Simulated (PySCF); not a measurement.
The PySCF input, for the cation HSiCl2+ with its Si–H bond stretched to twice its length. The run is a spin-restricted singlet; no broken-symmetry solution, which may lie lower at such a stretch, was tried:
```python
from pyscf import gto, scf, dft

mol = gto.Mole()
mol.atom = '''
    Cl   -1.70944889   -0.32375147    0.00340062
    Si   -0.00677117    0.59276656    0.00857423
    Cl    1.71640620   -0.28443079   -0.00953919
    H    -0.04018443    3.48796662   -0.03994113
'''
mol.basis = 'sto-3g'
mol.charge = 1
mol.verbose = 4
mol.build()

mf = dft.RKS(mol)
mf.xc = 'b3lyp'
mf.kernel()
```

Question: What is the computed HOMO-LUMO gap (B3LYP/STO-3G in PySCF)?

Answer: 2.55 eV

Question: Predict the nuclear repulsion energy of this geometry (it doesn't depend on the functional or basis).

Answer: 181.7825 Eh

Question: What is the computed number of basis functions (B3LYP/STO-3G)?

Answer: 28

Question: Estimate the total energy that B3LYP/STO-3G returns for this input.

Answer: -1196.6986 Eh

Question: What is the computed Mulliken (on the basis functions themselves) charges in atom order (B3LYP/STO-3G)?

Answer: Cl1 -0.07, Si2 0.90, Cl3 -0.07, H4 0.24
